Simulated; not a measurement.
Fl, configuration [Rn] 5f14 6d10 7s2 7p2 (a chosen configuration; the ground configuration is not known).

Method: scalar-relativistic Kohn-Sham, PBEsol, spin-polarised, spherical densities, finite nucleus; open shells are filled with parallel spins first (spin-orbit coupling, left out, can overturn this in heavy ions); Fermi nuclear charge, rms radius 6.1 fm (estimated from 0.836 A^(1/3) + 0.57 fm); computed with a radial shooting solver on a logarithmic mesh with Libxc functionals.

Energy parts (hartree):
total: -49219.9469
kinetic: 66200.1929
electron-nucleus: -132128.3071
Hartree: 17403.9311
exchange-correlation: -695.7638

Orbitals (lengths in bohr, moments of r in powers of bohr; r(90%) holds 90 % of the orbital's charge):
orbital	occ.	eigenvalue (hartree)	<1/r>	<r^4>	r(90%)
1s up	1	-7414.710	196.2	5.540e-08	0.0182
1s down	1	-7414.710	196.2	5.540e-08	0.0182
2s up	1	-1523.219	46.31	6.651e-06	0.0632
2s down	1	-1523.219	46.31	6.651e-06	0.0632
2p up	3	-1129.261	32.16	8.420e-06	0.0669
2p down	3	-1129.261	32.16	8.420e-06	0.0669
3s up	1	-410.1023	16.40	0.0002382	0.154
3s down	1	-410.1021	16.40	0.0002382	0.154
3p up	3	-305.2929	12.60	0.0003653	0.172
3p down	3	-305.2927	12.60	0.0003653	0.172
3d up	5	-244.0118	11.29	0.0002972	0.164
3d down	5	-244.0116	11.29	0.0002972	0.164
4s up	1	-118.2343	7.156	0.004432	0.318
4s down	1	-118.2341	7.156	0.004432	0.318
4p up	3	-84.35305	5.740	0.007397	0.362
4p down	3	-84.35276	5.740	0.007397	0.362
4d up	5	-61.06498	5.121	0.009018	0.382
4d down	5	-61.06469	5.121	0.009018	0.382
4f up	7	-39.76926	4.755	0.008096	0.373
4f down	7	-39.76899	4.755	0.008096	0.373
5s up	1	-31.26513	3.399	0.06308	0.614
5s down	1	-31.26464	3.399	0.06308	0.614
5p up	3	-19.92512	2.751	0.1177	0.719
5p down	3	-19.92466	2.751	0.1177	0.719
5d up	5	-11.38354	2.352	0.1995	0.822
5d down	5	-11.38292	2.352	0.1995	0.822
6s up	1	-5.96842	1.562	1.047	1.24
6s down	1	-5.96714	1.562	1.047	1.24
5f up	7	-3.61236	1.925	0.4502	1.01
5f down	7	-3.61151	1.925	0.4500	1.01
6p up	3	-2.84681	1.196	2.691	1.57
6p down	3	-2.84588	1.196	2.680	1.57
6d up	5	-0.63048	0.8354	13.00	2.32
6d down	5	-0.62250	0.8424	12.20	2.29
7s up	1	-0.57836	0.5868	43.93	3.17
7s down	1	-0.55181	0.5970	41.16	3.11
7p up	2	-0.13470	0.3542	356.5	5.34
7p down	0	-0.08890	0.3564	377.8	5.38

The highest occupied level is 7p up at -3.665 eV. Spin moment in Bohr magnetons: 2. The density falls to 0.001 e/bohr^3 at r = 4.82 bohr. The spin density at the nucleus is -121.5 e/bohr^3 (1s -2.4, 2s 1.2, 3s 0.5, 4s 0.0, 5s 0.5, 6s 2.4, 7s -123.6). The electron density at the nucleus is 4.88e+07 e/bohr^3 (large components only).

Timing: the run behind this took 0.42 s of wall time on one thread (processor not recorded).
